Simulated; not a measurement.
Task: These are the eigenvalues of the occupied orbitals of an atom or ion with whole-number occupations (eV). Calculated with a radial shooting solver on a logarithmic mesh with Libxc functionals: Dirac Kohn-Sham, exchange-only PBE, spin-unpolarised, spherical densities, finite nucleus; Fermi nuclear charge, rms radius of each element as measured or else 0.836 A^(1/3) + 0.57 fm.

| orbital | eigenvalue |
|---|---|
| 1s1/2 | -131497.5 |
| 2s1/2 | -33177.63 |

Which element is it, and in what charge state? The configuration may be excited. Open shells, if any, fill j = l - 1/2 first.

Result: Z = 93, neptunium, charge +89: Np89+ in [He] 2s2. The 1s level, -4832.4 hartree, gives Z - s = 98.3 by -(Z - s)^2/2, which with screening and relativity narrows Z to a few neighbours, and the depths must fix Z and the occupations together.

Run time: the run behind this took 0.02 s of wall time on one thread (processor not recorded).
